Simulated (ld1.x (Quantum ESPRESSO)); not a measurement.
**How hard is this Li TM potential?**

ld1.x (Quantum ESPRESSO) 7.5 input, shortened:

```
&input
   title='Li', zed=3., rel=0, dft='PW91', iswitch=3,
   config='[He] 2s0.5 2p0.5 3d-2'
 /
 &inputp
   pseudotype=2, tm=.true., lloc=-2, rcloc=1.05,
   nlcc=.false.
 /
3
1S  1  0   2.00   0.00  0.70  0.70  0.0
2P  2  1   0.50   0.00  4.20  4.20  0.0
3D  3  2  -2.00  -0.10  3.55  3.55  0.0
 &test
   configts(1)='1s2 2s0.5 2p0.5'
 /
```

Occupied shells without a wave of their own: 2s. They enter only through the test configuration that unscreens the potential.

The pseudo-atom Hamiltonian at the reference potential is diagonalised in spherical Bessel functions j_l(qr) that vanish at 20 bohr, with q² up to the cutoff. All-electron valence levels (Ry): 1s -3.8815, 2s -0.2316, 2p -0.1000.

**Question.** How do the lowest levels (Ry) of each channel move with the cutoff, and are there ghosts?

**Answer.**

| cutoff (Ry) | s #1 | s #2 | s #3 | p #1 | p #2 | d #1 | d #2 | f #1 | f #2 | Σ f·Δε (mRy) |
| --- | --- | --- | --- | --- | --- | --- | --- | --- | --- | --- |
| 8 | -1.7081 | -0.1441 | 0.0040 | -0.0999 | 0.0171 | 0.0236 | 0.1250 | 0.0795 | 0.2115 | 4389.5 |
| 25 | -2.6893 | -0.1914 | -0.0082 | -0.0999 | 0.0171 | 0.0236 | 0.1250 | 0.0795 | 0.2115 | 2403.6 |
| 50 | -3.4396 | -0.2172 | -0.0135 | -0.0999 | 0.0171 | 0.0236 | 0.1250 | 0.0795 | 0.2115 | 889.9 |
| 100 | -3.8276 | -0.2281 | -0.0155 | -0.0999 | 0.0171 | 0.0236 | 0.1250 | 0.0795 | 0.2115 | 108.6 |
| 180 | -3.8796 | -0.2295 | -0.0158 | -0.0999 | 0.0171 | 0.0236 | 0.1250 | 0.0795 | 0.2115 | 3.9 |
| 400 | -3.8815 | -0.2295 | -0.0158 | -0.0999 | 0.0171 | 0.0236 | 0.1250 | 0.0795 | 0.2115 | 0.0 |

Result: no extra level below or beside the all-electron valence levels (s, p, d, f tested); 10 mRy is reached at 160 Ry and 1 mRy at over 300 Ry.

The calculation behind this took 0.62 s on one thread (processor not recorded).
